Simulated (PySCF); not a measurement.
C2HCl2, SMILES C(Cl)=[C]Cl (connectivity only; charge and spin as stated), charge +1, multiplicity 1.

Geometry optimised at B3LYP-D3(BJ)/def2-SVP. The spin state was assumed, not searched. The isomer is the one that the SMILES or the coordinates give; other isomers of the formula were not compared.

Calculation: PySCF with HF/def2-TZVPD.

Symmetry labels are those of the subgroup Cs that the program uses (full group Cs).

Q: List the valence orbital energies around the gap with their symmetry. (The exact figures need the calculation; the answer reports its results.)

A: 
```csv
orbital,symmetry,energy (eV)
HOMO−7,A',-27.36
HOMO−6,A',-25.36
HOMO−5,A',-23.14
HOMO−4,A",-22.81
HOMO−3,A',-21.17
HOMO−2,A",-19.89
HOMO−1,A',-18.43
HOMO,A",-16.73
LUMO,A',-6.04
LUMO+1,A",-3.07
LUMO+2,A',-2.71
LUMO+3,A',-1.81
```
